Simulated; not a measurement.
Basis sets compared for Cu(CO)Me (C2H3CuO). Charge 0, multiplicity 1. Geometry PBE-D4/def2-SVP. The program on 4 threads of Arm Neoverse V1 on a shared host; times are rough, and most runs start from earlier orbitals.

```csv
atom,x (Å),y (Å),z (Å)
Cu1,-0.490,-0.182,0.268
C2,-2.052,-0.699,1.048
O3,-3.051,-1.009,1.523
C4,1.139,0.382,-0.575
H5,0.964,0.701,-1.626
H6,1.891,-0.435,-0.598
H7,1.598,1.242,-0.041
```

The 6-31G sets use Cartesian d functions.

Binding counts from free atoms (Cu doublet, C triplet, O triplet, H doublet) in the same basis, without a counterpoise term.

| level | functions | energy (Eh) | HOMO (eV) | LUMO (eV) | binding per atom (eV) | wall time |
| --- | --- | --- | --- | --- | --- | --- |
| HF/STO-3G | 36 | -1770.6549 | -4.41 | 2.35 | – | 0.7 s |
| HF/6-31G | 62 | -1790.8714 | -8.48 | 1.04 | 2.62 | 0.3 s |
| HF/def2-TZVP | 156 | -1791.3081 | -8.72 | 1.53 | 2.66 | 0.9 s |
| PBE-D4/def2-SVP | 88 | -1792.9897 | -5.43 | -3.04 | 4.28 | 0.75 s |
| PBE-D4/def2-TZVP | 156 | -1793.4212 | -5.67 | -3.19 | 4.18 | 1.1 s |
| r2SCAN-D4/def2-TZVP | 156 | -1793.7413 | -5.78 | -3.04 | 4.08 | 2.4 s |
| PBE0-D4/def2-SVP | 88 | -1792.9834 | -6.40 | -2.16 | 4.07 | 0.9 s |
| PBE0-D4/def2-TZVP (with forces) | 156 | -1793.4044 | -6.61 | -2.25 | 4.00 | 2.2 s |

(1) Estimate the rows for PBE-D4/def2-TZVPD, r2SCAN-D4/def2-TZVPD, PBE0-D4/def2-TZVPD.

Results:

(1) 
```csv
level,functions,energy (Eh),HOMO (eV),LUMO (eV),binding per atom (eV),wall time
PBE-D4/def2-TZVPD,189,-1793.4226,-5.70,-3.26,4.18,1.5 s
r2SCAN-D4/def2-TZVPD,189,-1793.7422,-5.80,-3.09,4.08,3.3 s
PBE0-D4/def2-TZVPD,189,-1793.4054,-6.63,-2.34,4.00,2.1 s
```
